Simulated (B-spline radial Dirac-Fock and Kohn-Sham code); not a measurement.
EELS cross sections of the Pb N3 edge

System: atomic lead, [Xe] 4f14 5d10 6s2 6p2. Calculated with a B-spline atomic structure program, using the first Born approximation with generalised oscillator strengths from a Dirac-Hartree-Slater potential (longitudinal and transverse terms; continuum final states only, so no white lines or fine structure). The edge is taken at 643.5 eV (tabulated value).

Edge shape dσ/dE in barn per eV:

```csv
E − edge (eV),"80 kV, 5 mrad","100 kV, 50 mrad","200 kV, 100 mrad"
1,1.74,9.61,7.48
3,1.97,10.2,8.01
6,2.19,10.9,8.56
10,2.33,11.3,8.95
15,2.37,11.5,9.17
20,2.34,11.5,9.23
30,2.23,11.2,9.10
40,2.13,10.9,8.91
50,2.04,10.7,8.71
65,1.92,10.3,8.43
80,1.80,10.0,8.19
100,1.65,9.62,7.93
125,1.48,9.19,7.67
150,1.33,8.79,7.45
200,1.08,8.00,7.03
250,0.886,7.22,6.59
300,0.730,6.47,6.14
```

For the first setting the maximum lies 15 eV above the edge. The intensity 300 eV above the edge is 31 % of the maximum.
